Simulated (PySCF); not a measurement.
29Si chemical shifts

One averaged value for each set of equivalent atoms, no solvent, a single conformation, relativity neglected. Shielding tensors at PBE0/pcSseg-1 (GIAO); structure optimised with GFN2-xTB; PySCF 2.14.

Shieldings were converted by a linear fit to measured shifts: 29Si: δ = 279.94 − 0.822σ (rms 8.9 ppm, 72 shifts, 25.8 ppm with the 6 outliers that the fit left out vs TMS, solution or neat liquid). A few per cent of atoms miss by over 2 rms, more outside the fitted compound classes.

Q: Give the 29Si shifts of `C#C[C@@H]1COC[C@@H](F)[SiH2]1`, `N#C[SiH2]C[C@@H]([SiH3])Cl`, `O[SiH2]O[SiH2]O[SiH3]`, `CC#C[Si@@H]1OCC[C@H]1F`, `C#CC#CC[Si@@H](P)OC=O`, `C/N=C/[SiH](OC)OC`, `CCCN(C)[SiH2]S`.

A: 
```json
{"compound": "C#C[C@@H]1COC[C@@H](F)[SiH2]1", "environment": "silicon bonded to 2 C, 2 H, in a 6-membered ring", "δ (ppm)": "-44.5"}
{"compound": "[N:1]#[C:2][SiH2:3][CH2:4][C@@H:5]([SiH3:6])[Cl:7]", "environment": "Si6: silicon bonded to C, 3 H", "δ (ppm)": "-52.5"}
{"compound": "[N:1]#[C:2][SiH2:3][CH2:4][C@@H:5]([SiH3:6])[Cl:7]", "environment": "Si3: silicon bonded to 2 C, 2 H", "δ (ppm)": "-63.3"}
{"compound": "[OH:1][SiH2:2][O:3][SiH2:4][O:5][SiH3:6]", "environment": "Si2: silicon bonded to 2 O, 2 H", "δ (ppm)": "-40.5"}
{"compound": "[OH:1][SiH2:2][O:3][SiH2:4][O:5][SiH3:6]", "environment": "Si6: silicon bonded to O, 3 H", "δ (ppm)": "-43.2"}
{"compound": "[OH:1][SiH2:2][O:3][SiH2:4][O:5][SiH3:6]", "environment": "Si4: silicon bonded to 2 O, 2 H", "δ (ppm)": "-45.6"}
{"compound": "CC#C[Si@@H]1OCC[C@H]1F", "environment": "silicon bonded to 2 C, O, H, in a 5-membered ring", "δ (ppm)": "-22.8"}
{"compound": "C#CC#CC[Si@@H](P)OC=O", "environment": "silicon bonded to C, O, P, H", "δ (ppm)": "0.5"}
{"compound": "C/N=C/[SiH](OC)OC", "environment": "silicon bonded to C, 2 O, H", "δ (ppm)": "-50.9"}
{"compound": "CCCN(C)[SiH2]S", "environment": "silicon bonded to N, S, 2 H", "δ (ppm)": "-28.4"}
```

Q: Order these by 29Si shift, lowest first.
A. C#C[C@@H]1COC[C@@H](F)[SiH2]1
B. CC#C[C@@H]1CCO[Si@H]1F
C. CC#C[Si@@H]1OCC[C@@H]1F

A: A (-44.5 ppm, silicon bonded to 2 C, 2 H, in a 6-membered ring), C (-23.8 ppm, silicon bonded to 2 C, O, H, in a 5-membered ring), B (-6.7 ppm, silicon bonded to C, F, O, H, in a 5-membered ring).

Run times: 10 timed runs behind this (PBE0/pcSseg-1 NMR shielding; inputs of 14 to 20 atoms) took 27 s to 2.2 min of wall time each (median 87 s), on one thread of various AMD EPYC, Arm Neoverse and Intel Xeon processors (where recorded). Some hosts were shared with other jobs.
